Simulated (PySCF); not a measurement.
# NMR problem set

Level of theory: shieldings: GIAO PBE0/pcSseg-1, geometry from GFN2-xTB, in PySCF (no relativistic terms, single conformer, gas phase, averaged over atoms made equivalent by symmetry, fast rotation or ring inversion).

Referencing at the same level of theory: ¹H (σref 31.72) and ¹³C (σref 186.93) against TMS. Splittings of carbon signals by F and P are missing where no couplings were computed. Where no couplings were computed, multiplicities follow the n + 1 count of equivalent neighbours, and m marks all less simple cases (inequivalent or close neighbours, rings, F or P nearby). Shifts are as computed. Against solution values, carbons near 30 ppm lie about +3 ppm off and those near 130 ppm about +5 ppm; carbons on Cl a further +6 ppm. Of 1309 compounds with measured shifts, 239 miss one by over three times the rms of a fit or turn the order of signals round; such compounds aren't used in these exercises. Carbons bonded to Cl come out too deshielded. OH and NH positions are gas-phase values without hydrogen bonding to other molecules.

(1) C7H9ClOSi. ¹H NMR (500 MHz, computed): δ 7.10 (d, 1H), 6.39 (s, 1H), 6.25 (m, 1H), 5.36 (t, 1H), 5.06 (s, 3H), 3.37 (m, 2H). ¹³C{¹H} NMR (computed): δ 154.9 (C), 136.0 (CH), 135.0 (C), 129.7 (CH), 126.0 (CH), 110.4 (CH), 34.1 (CH2). Identify the compound.

(2) C7H12F2. ¹H NMR (500 MHz, computed): δ 4.54 (m, 1H), 2.40 (m, 1H), 2.16 (m, 1H), 1.92 (m, 1H), 1.79 (m, 1H), 1.78 (m, 1H), 1.65 (m, 1H), 1.41 (m, 1H), 1.35 (m, 3H), 1.10 (m, 1H). ¹³C{¹H} NMR (computed): δ 96.3 (C), 93.2 (CH), 48.6 (CH2), 40.4 (CH2), 36.5 (CH2), 26.5 (CH3), 23.3 (CH2). Identify the compound.

(3) C3H10O2Si3. ¹H NMR (400 MHz, computed): δ 6.04 (br s, 1H), 5.78 (br s, 1H), 5.71 (m, 1H), 5.51 (m, 1H), 5.45 (m, 1H), 5.25 (m, 1H), 4.91 (m, 1H), 2.57 (m, 1H), 1.70 (m, 1H), 1.08 (br s, 1H). ¹³C{¹H} NMR (computed): δ 156.2, 133.0, 30.4. Give a structure.

Answers

(1) SMILES [SiH3]OC1=CCC=C/C1=C\Cl. The formula gives 4 degrees of unsaturation (1 ring in the answer). 7 carbon signals for 7 carbons: no two carbons are equivalent. Carbon types of the structure: 2 × C, 4 × CH, 1 × CH2, leaving 3 H on heteroatoms. δC 154.9: alkene carbon bearing oxygen; an sp2 carbon further deshielded by the attached heteroatom. δC 136.0, 129.7, 126.0: alkene CH; an sp2 carbon of a C=C bond. δC 135.0: fully substituted alkene carbon; as expected for a trigonal carbon in a double bond. δC 110.4: β carbon of an enol-ether or enamine type C=C; the O or N lone pair pushes π density onto this β carbon and shields it.

The shifts were computed for this structure.

(2) SMILES [C@]1(C)(F)CCC[C@H](F)C1. Rings plus π bonds: 1 (1 ring in the answer). 7 carbon signals for 7 carbons: no two carbons are equivalent. Carbon types of the structure: 1 × C, 1 × CH, 4 × CH2, 1 × CH3, which accounts for all hydrogens. δC 96.3: fully substituted sp3 carbon bonded to F; pulled downfield by the heteroatom. δC 93.2: sp3 CH bonded to F; pulled downfield by the heteroatom. δC 48.6, 40.4, 36.5, 23.3: sp3 CH2 in a ring; a saturated carbon with 2 carbon neighbours and no heteroatom attached. δC 26.5: methyl carbon; a saturated carbon with 1 carbon neighbour and no heteroatom attached.

The shifts were computed for this structure.

(3) SMILES O1[SiH2]CC(=C)[Si@H](O)[SiH2]1. The formula gives 2 degrees of unsaturation (1 ring in the answer). 3 carbon signals for 3 carbons: no two carbons are equivalent. Carbon types of the structure: 1 × C, 2 × CH2, leaving 6 H on heteroatoms. δC 156.2: fully substituted alkene carbon; the olefinic region. δC 133.0: terminal =CH2 carbon; an sp2 carbon of a C=C bond. δH 6.04, 5.78: hydrogen on a terminal =CH2 carbon; olefinic region. δH 1.08: hydrogen on an oxygen bonded to Si; exchangeable, gas-phase position.

This is the structure that produced the data.

Timing: 3 timed runs behind this (PBE0/pcSseg-1 NMR shielding; inputs of 18 to 21 atoms) needed 43 to 86 s of wall time each, on one thread of various Arm Neoverse processors. The hosts were shared with other jobs, which can slow a run.
